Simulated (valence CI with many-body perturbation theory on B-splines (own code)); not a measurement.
Results of a calculation; reference values are marked as such.
Hs95+: what the settings do

Level of theory: configuration interaction combined with many-body perturbation theory (CI+MBPT): three valence electrons over a frozen Dirac-Fock core [Ne], a basis of 6 s, 6 p, 5 d, 3 f, 1 g functions for each j, with the one-electron correlation potential Σ1, the two-electron term Σ2, the three-electron term Σ3, Breit, model QED; selected CI, second order for the rest, scaled by the run's own slope (own B-spline code, finite nucleus).

No measured spectrum was set against this ion. As an estimate, large intervals hold to a few tenths of a per cent, small ones and those within an open d or f shell to about a per cent.

The reference run has the lowest level (3s^2 3p1/2) J=1/2 and an ionisation energy of 17710.6 eV. Its largest variational space holds 2882 state functions.

Levels are named by their leading jj configuration (3d3/2^4 stands for four electrons in 3d with j = 3/2), which in mixed levels can hold well under half, so a name can repeat and another be missing. Letters in brackets count levels of one name in rising energy.

```
                     Level  Reference (cm⁻¹)  Shift (cm⁻¹)
        (3s 3p1/2^2) J=1/2           2554000          +507
        (3s^2 3p3/2) J=3/2          19870400          -636
(3s 3p1/2 3p3/2) J=3/2 [a]          21977900          -811
    (3s 3p1/2 3p3/2) J=5/2          22227900          -216
(3s 3p1/2 3p3/2) J=3/2 [b]          22404200          -276
    (3s 3p1/2 3p3/2) J=1/2          22626800          +133
        (3s^2 3d3/2) J=3/2          23044400         +1454
(3s 3p1/2 3d3/2) J=3/2 [a]          24698600          -518
    (3s 3p1/2 3d3/2) J=5/2          24969700          +496
     (3p1/2^2 3p3/2) J=3/2          25011400          +380
    (3s 3p1/2 3d3/2) J=1/2          25370000         +1899
(3s 3p1/2 3d3/2) J=3/2 [b]          25576600         +1511
```

The ionisation energy moves by -0.21 eV.

(1) Which of these changes was made?
A. scale of Σ2 1 → 0
B. correlating orbitals by l 3 3 3 2 1 → 2 1 3 0 1; size limit of the variational space 10000 → 6000
C. QED terms on → off

## Answers

(1) B. correlating orbitals by l 3 3 3 2 1 → 2 1 3 0 1; size limit of the variational space 10000 → 6000.

Run times: 3 timed runs behind this took 6.1 to 8.3 s of wall time each, on one thread of Intel Xeon Platinum 8375C (Ice Lake). The hosts were shared, so the times are rough.
